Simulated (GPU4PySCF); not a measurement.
Ga2(mu-OMe)2(Me)4 (C6H18Ga2O2), SMILES C[O][Ga]([CH3])[CH3].C[O][Ga]([CH3])[CH3] (of the two monomers; the molecule is their bridged dimer), neutral, multiplicity 1.

Geometry optimised at ωB97X-D3(BJ)/def2-TZVP. The isomer is the one that the SMILES or the coordinates give; other isomers of the formula were not compared. Other conformers were not sampled.

The numbers are results of B3LYP/def2-TZVPD run with GPU4PySCF, not measurements.

Gas-phase values at a fixed geometry.

```json
{
 "total_energy": "-4240.01329 hartree",
 "point_group": "C2h",
 "highest_occupied_level": "-6.84 eV",
 "lowest_empty_level": "-0.39 eV",
 "orbital_gap": "6.45 eV",
 "dipole_moment": "0.00 D",
 "quadrupole, principal values (traceless, Buckingham form, about the centre of nuclear charge)": "-8.94, -2.89, 11.83 D·Å",
 "mean_static_polarisability": "137.0 bohr³ (20.29 Å³)",
 "polarisability_principal_values": "123.2, 139.3, 148.4 bohr³"
}
```
